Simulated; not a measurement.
# Molecular dynamics of GeH4Se

input.yaml

```yaml
crystal:
  periodic: [false, false, false]
  atoms:
    - { symbol: Ge, position_ang: [1.120831, 0.318676, 0.049855] }
    - { symbol: H, position_ang: [-0.024001, 0.057364, -1.204192] }
    - { symbol: Se, position_ang: [-1.346961, -0.819441, -0.42384] }
    - { symbol: H, position_ang: [0.645864, 1.026929, 1.376387] }
    - { symbol: H, position_ang: [1.621342, -1.087899, 0.560455] }
    - { symbol: H, position_ang: [-2.017075, 0.504471, -0.358665] }
basis:
  gaussian: { orbitals: def2-SVP }
hamiltonian:
  xc: pbe
  dispersion: d4
md:
  timestep: 0.5
  n_steps: 200
  ensemble: nve
  temperature: 100.0
  initial_velocities: maxwell_boltzmann
  seed: 8876
```

Run as:

```bash
$ dft run input.yaml --threads 2 --pin off --max-ram 3072MiB --backend cpu --events-out ev --progress --plain --runs-dir out
```

It starts at the highest image of a converged band, a first-order saddle point between two minima.

Output, in part (one step line in 7, the closing report, with atoms numbered from 0):

```
md step     0: t =     0.00 fs  T =   100.0 K  F+E_penalty+E_count = -121897.97154714 eV  E_kin = 0.051704 eV  conserved = -121897.91984314 eV  (26 SCF iters)
md step     7: t =     3.50 fs  T =    70.9 K  F+E_penalty+E_count = -121897.95642569 eV  E_kin = 0.036677 eV  conserved = -121897.91974918 eV  (25 SCF iters)
md step    14: t =     7.00 fs  T =    60.8 K  F+E_penalty+E_count = -121897.95123221 eV  E_kin = 0.031428 eV  conserved = -121897.91980437 eV  (25 SCF iters)
md step    21: t =    10.50 fs  T =    35.5 K  F+E_penalty+E_count = -121897.93811569 eV  E_kin = 0.018348 eV  conserved = -121897.91976793 eV  (26 SCF iters)
md step    28: t =    14.00 fs  T =    25.2 K  F+E_penalty+E_count = -121897.93278262 eV  E_kin = 0.013027 eV  conserved = -121897.91975610 eV  (25 SCF iters)
md step    35: t =    17.50 fs  T =    41.3 K  F+E_penalty+E_count = -121897.94116958 eV  E_kin = 0.021361 eV  conserved = -121897.91980905 eV  (25 SCF iters)
md step    42: t =    21.00 fs  T =    37.7 K  F+E_penalty+E_count = -121897.93921157 eV  E_kin = 0.019470 eV  conserved = -121897.91974125 eV  (26 SCF iters)
md step    49: t =    24.50 fs  T =    68.2 K  F+E_penalty+E_count = -121897.95507047 eV  E_kin = 0.035259 eV  conserved = -121897.91981192 eV  (25 SCF iters)
md step    56: t =    28.00 fs  T =    72.0 K  F+E_penalty+E_count = -121897.95702163 eV  E_kin = 0.037243 eV  conserved = -121897.91977817 eV  (26 SCF iters)
md step    63: t =    31.50 fs  T =    77.0 K  F+E_penalty+E_count = -121897.95957285 eV  E_kin = 0.039802 eV  conserved = -121897.91977068 eV  (22 SCF iters)
md step    70: t =    35.00 fs  T =    86.4 K  F+E_penalty+E_count = -121897.96449407 eV  E_kin = 0.044668 eV  conserved = -121897.91982577 eV  (25 SCF iters)
md step    77: t =    38.50 fs  T =    54.5 K  F+E_penalty+E_count = -121897.94793961 eV  E_kin = 0.028203 eV  conserved = -121897.91973670 eV  (22 SCF iters)
md step    84: t =    42.00 fs  T =    57.9 K  F+E_penalty+E_count = -121897.94974709 eV  E_kin = 0.029940 eV  conserved = -121897.91980694 eV  (25 SCF iters)
md step    91: t =    45.50 fs  T =    43.8 K  F+E_penalty+E_count = -121897.94238759 eV  E_kin = 0.022632 eV  conserved = -121897.91975520 eV  (22 SCF iters)
md step    98: t =    49.00 fs  T =    54.4 K  F+E_penalty+E_count = -121897.94788176 eV  E_kin = 0.028117 eV  conserved = -121897.91976477 eV  (21 SCF iters)
md step   105: t =    52.50 fs  T =    80.9 K  F+E_penalty+E_count = -121897.96165361 eV  E_kin = 0.041842 eV  conserved = -121897.91981169 eV  (25 SCF iters)
md step   112: t =    56.00 fs  T =    78.5 K  F+E_penalty+E_count = -121897.96034987 eV  E_kin = 0.040597 eV  conserved = -121897.91975250 eV  (21 SCF iters)
md step   119: t =    59.50 fs  T =    94.8 K  F+E_penalty+E_count = -121897.96882819 eV  E_kin = 0.049014 eV  conserved = -121897.91981392 eV  (25 SCF iters)
md step   126: t =    63.00 fs  T =    76.6 K  F+E_penalty+E_count = -121897.95939990 eV  E_kin = 0.039626 eV  conserved = -121897.91977346 eV  (25 SCF iters)
md step   133: t =    66.50 fs  T =    62.3 K  F+E_penalty+E_count = -121897.95199360 eV  E_kin = 0.032234 eV  conserved = -121897.91975926 eV  (21 SCF iters)
md step   140: t =    70.00 fs  T =    66.2 K  F+E_penalty+E_count = -121897.95404513 eV  E_kin = 0.034236 eV  conserved = -121897.91980944 eV  (25 SCF iters)
md step   147: t =    73.50 fs  T =    48.2 K  F+E_penalty+E_count = -121897.94467039 eV  E_kin = 0.024935 eV  conserved = -121897.91973511 eV  (21 SCF iters)
md step   154: t =    77.00 fs  T =    70.8 K  F+E_penalty+E_count = -121897.95642393 eV  E_kin = 0.036620 eV  conserved = -121897.91980360 eV  (25 SCF iters)
md step   161: t =    80.50 fs  T =    77.2 K  F+E_penalty+E_count = -121897.95967030 eV  E_kin = 0.039902 eV  conserved = -121897.91976798 eV  (25 SCF iters)
md step   168: t =    84.00 fs  T =    92.3 K  F+E_penalty+E_count = -121897.96748036 eV  E_kin = 0.047717 eV  conserved = -121897.91976301 eV  (25 SCF iters)
md step   175: t =    87.50 fs  T =   122.4 K  F+E_penalty+E_count = -121897.98311643 eV  E_kin = 0.063308 eV  conserved = -121897.91980845 eV  (26 SCF iters)
md step   182: t =    91.00 fs  T =   122.3 K  F+E_penalty+E_count = -121897.98296884 eV  E_kin = 0.063211 eV  conserved = -121897.91975762 eV  (25 SCF iters)
md step   189: t =    94.50 fs  T =   138.8 K  F+E_penalty+E_count = -121897.99155357 eV  E_kin = 0.071765 eV  conserved = -121897.91978837 eV  (24 SCF iters)
md step   196: t =    98.00 fs  T =   147.9 K  F+E_penalty+E_count = -121897.99623288 eV  E_kin = 0.076454 eV  conserved = -121897.91977884 eV  (24 SCF iters)
md step   200: t =   100.00 fs  T =   149.4 K  F+E_penalty+E_count = -121897.99698451 eV  E_kin = 0.077253 eV  conserved = -121897.91973124 eV  (26 SCF iters)
Total energy: -121897.99701530 eV, -4479.6687648825 hartree
Atom 0 at     1.208282     0.364196     0.068878 Å, force    -0.016698    -0.552989    -0.125797 eV/Å
Atom 1 at    -0.508969    -0.439974    -1.542794 Å, force    -0.092661     0.013097    -0.228237 eV/Å
Atom 2 at    -1.421692    -0.852035    -0.438864 Å, force     0.284419     0.098439     0.199738 eV/Å
Atom 3 at     0.689340     0.842927     1.495785 Å, force    -0.054339    -0.005301     0.266596 eV/Å
Atom 4 at     1.546892    -1.158661     0.582790 Å, force     0.006025     0.389442    -0.028165 eV/Å
Atom 5 at    -1.947596     0.530212    -0.355436 Å, force    -0.126745     0.057312    -0.084135 eV/Å
Dipole moment:    -0.483004    -0.026373    -0.197940 e Å
```

The run went to its last step. The conserved energy stayed within 0.019 meV per atom of its start (net change 0.019 meV per atom), so the integration is sound. A run of 0.1 ps of so small a system gives no equilibrium averages. The orbitals stay closed-shell, which can raise the energy where a bond breaks towards radicals; this wasn't checked here.

Between its relaxed ends the band would form Ge1–H2 and break H2–Se3. These pairs go: Ge1–H2 1.72 → 2.49 Å, H2–Se3 1.77 → 1.49 Å. In the last frame they stand as before the step (other bonds may differ from the relaxed reactants and products). It ends as one piece, GeH4Se. Pairs count as bonded within 1.25 times the sum of covalent radii (0.12 Å more for H–H).

Last frame:

```xyz
6
Properties=species:S:1:pos:R:3
Ge 1.208 0.364 0.069
H -0.509 -0.440 -1.543
Se -1.422 -0.852 -0.439
H 0.689 0.843 1.496
H 1.547 -1.159 0.583
H -1.948 0.530 -0.355
```

Time of the run: 2.2 min on 2 threads of Intel(R) Xeon(R) Platinum 8488C (Sapphire Rapids), on a shared host, peak memory 0.14 GiB.
